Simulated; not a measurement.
Reaction (substitution at a C–O bond): `C[O][Ti]([Cl])([Cl])[Cl]` + `FB(F)[SeH]` → `C[Se]B(F)F` + `[OH][Ti]([Cl])([Cl])[Cl]`

Gas-phase electronic energies from the program, PBE0-D4/def2-TZVP geometries. CCSD(T)/CBS adds triple-zeta CCSD(T) − MP2 to the extrapolated MP2 energy (def2 sets, frozen cores). DFT in def2-TZVPP. For Se, Ti outer-core shells are correlated without core-valence functions, which leaves a few kJ/mol of doubt a bond. Scalar relativity is left out up to krypton. One conformer a species, not always the lowest.

Is it downhill or uphill in electronic energy at CCSD(T)/CBS, and by how much? (An estimate is asked.)

The calculation gave: Downhill: ΔE = -0.28 eV.

What do these levels give: PBE0-D4, r2SCANh-D4, PBE, revPBE, RPA@PBE/def2-TZVPP, HF/def2-SVP? (Estimate.)

The program gave: PBE0-D4 -0.27, r2SCANh-D4 -0.28, PBE -0.26, revPBE -0.26, RPA@PBE/def2-TZVPP -0.23, HF/def2-SVP 0.04 eV.

Largest T1 diagnostic among the species: 0.024, so the coupled-cluster value is less sure than usual.

Leaving LDA and LC-ωPBE aside and taking each functional with its dispersion term where it has one, the values, not all of them listed here, spread over 0.09 eV, from ωB97M-V to CAM-B3LYP-D4. LDA lies +0.05 eV from PBE without D4. At CCSD(T), def2-SVP lies +0.32 eV from the extrapolated value and def2-TZVPP +0.04 eV. In def2-TZVPP, CCSD(T) changes the Hartree–Fock value by −0.07 eV (the triples alone add +0.01 eV) and MP2 changes it by −0.10 eV.

Wall-clock times of runs on species here (5 to 9 atoms): LC-wPBE/def2-TZVPP single point (3 runs), 2.2 to 2.6 s each on 4 to 8 threads; CCSD(T)/def2-TZVPP single point (4 runs), 28 s to 5.6 min each on 2 to 8 threads. They ran on various Arm Neoverse and Intel Xeon processors (where recorded). Some hosts were shared with other jobs. The program was a development build.
